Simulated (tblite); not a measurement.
Compound: C₅H₈BCl.
Atom-mapped SMILES: `[CH2:1]=[CH:2][BH:3]/[CH:4]=[C:5](\[CH3:6])[Cl:7]` (hydrogens: H8, H9 on C1; H10 on C2; H11 on B3; H12 on C4; H13, H14, H15 on C6)

Geometry (GFN2-xTB, Å), atoms numbered from 1 in this order:
```
atom  x, y, z in Å
C1     2.805    0.546   -0.692
C2     2.139   -0.576   -0.415
B3     0.628   -0.692   -0.079
C4    -0.254    0.567    0.038
C5    -1.562    0.607    0.313
C6    -2.488   -0.525    0.579
Cl7   -2.374    2.149    0.391
H8     3.859    0.555   -0.925
H9     2.323    1.510   -0.704
H10    2.720   -1.493   -0.436
H11    0.180   -1.764    0.082
H12    0.214    1.532   -0.117
H13   -1.957   -1.469    0.547
H14   -3.287   -0.536   -0.162
H15   -2.951   -0.404    1.559
```

Method: GFN2-xTB as coded in tblite; computed harmonic values from a numerical Hessian at the method's own geometry, unscaled. The method is semi-empirical: single wavenumbers can be off by several per cent or more. Modes of hydrogen on boron can be 10 to 20 % off. One conformer, not necessarily the lowest. The optimisation stopped once no atom felt more than 0.01 eV/Å.

Lowest wavenumbers of the output (negative numbers stand for imaginary wavenumbers):
```
mode    cm-1
  1     -65.5
  2      35.5
  3     121.7
  4     124.8
  5     155.7
  6     250.2
  7     334.4
  8     379.6
  9     420.6
 10     456.1
 11     490.4
 12     684.2
 13     731.1
 14     866.8
 15     898.8
```

Q: Is this structure a minimum?

A: No. 1 mode is imaginary beyond 20i (66i cm⁻¹), so at this level the point lies at or near a first-order saddle.

Q: Which atoms move in the imaginary mode?

A: 66i: C2 (alkene CH carbon) 25 %, H9 (vinylic hydrogen) 23 %, H10 (vinylic hydrogen) 23 %, C1 (terminal =CH2 carbon) 15 %. These are shares of the mass-weighted motion.

Q: What is the remedy?

A: Step along that mode in both directions, optimise again with tighter thresholds and repeat the frequencies. The zero-point energy of this point (71.2 kcal/mol) counts the 38 real modes alone, and thermal corrections from it aren't those of a minimum.

The GFN2-xTB harmonic vibrations run behind this (15 atoms in its input) took 0.31 s of wall time on one thread of AMD EPYC 9R45, with a peak memory of 0.18 GiB. The host was shared with other jobs, which can slow a run.
